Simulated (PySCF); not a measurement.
Electrostatic solvation of a mixed set.

Computed with PySCF at PBE0/pcSseg-1, non-relativistic, each on one gas-phase PBE0-D3(BJ)/def2-SVP geometry that isn't relaxed in the solvent. The solvent is an IEF-PCM continuum (van der Waals radii × 1.2). Specific hydrogen bonds and non-electrostatic terms are outside this model.

Question: Order them by E(solvent) − E(gas) in acetonitrile (ε = 35.69), most negative first (kcal/mol).
A. `[CH:1]#[C:2][C:3](=[O:4])[c:5]1[cH:6][cH:7][cH:8][cH:9][cH:10]1` with C2–C3–C5–C6 178°
B. `[CH2:1]1[CH2:2][CH2:3][CH2:4][O:5][CH2:6][CH2:7]1` with C7–C1–C2–C3 -68°, C1–C2–C3–C4 50°, C2–C3–C4–O5 -70°, C3–C4–O5–C6 96°
C. `[CH2:1]=[CH:2][O:3][CH2:4][CH2:5][CH2:6][CH3:7]` with C1–C2–O3–C4 0°, C2–O3–C4–C5 -179°, O3–C4–C5–C6 180°, C4–C5–C6–C7 180°
D. `[CH3:1][CH2:2][C@@H:3]([CH3:4])[C:5]([CH3:6])=[O:7]` with C1–C2–C3–C4 174°, C2–C3–C5–C6 144°
E. `[CH3:1][C@@:2]1([F:3])[CH2:4][CH2:5][SiH2:6][C@H:7]([C:8]#[N:9])[CH2:10]1` with C1–C2–C4–C5 65°, C2–C4–C5–Si6 56°, C4–C5–Si6–C7 -45°, C5–Si6–C7–C8 170°

Answer: E (-8.8), A (-6.8), D (-4.9), C (-3.1), B (-2.7).

```csv
SMILES,charge,ΔE (kcal/mol),polarisation term (kcal/mol),HOMO shift (eV),dipole gas (D),dipole solvent (D),atoms
C[C@@]1(F)CC[SiH2][C@H](C#N)C1,0,-8.8,-10.8,+0.22,4.81,6.23,22
C#CC(=O)c1ccccc1,0,-6.8,-8.1,+0.03,3.40,4.61,16
CC[C@@H](C)C(C)=O,0,-4.9,-6.0,-0.12,2.72,3.78,19
C=COCCCC,0,-3.1,-3.4,-0.12,1.09,1.36,19
C1CCCOCC1,0,-2.7,-3.1,-0.05,1.33,1.82,19
```

The polarisation term is half the interaction of the solute with the induced surface charges.

Timing: 10 timed runs behind this (PBE0/pcSseg-1 NMR shielding; inputs of 16 to 22 atoms) took 18 s to 1.9 min of wall time each (median 28 s), on one thread of Arm Neoverse V1 or Intel Xeon Platinum 8559C (where recorded). Some hosts were shared with other jobs.
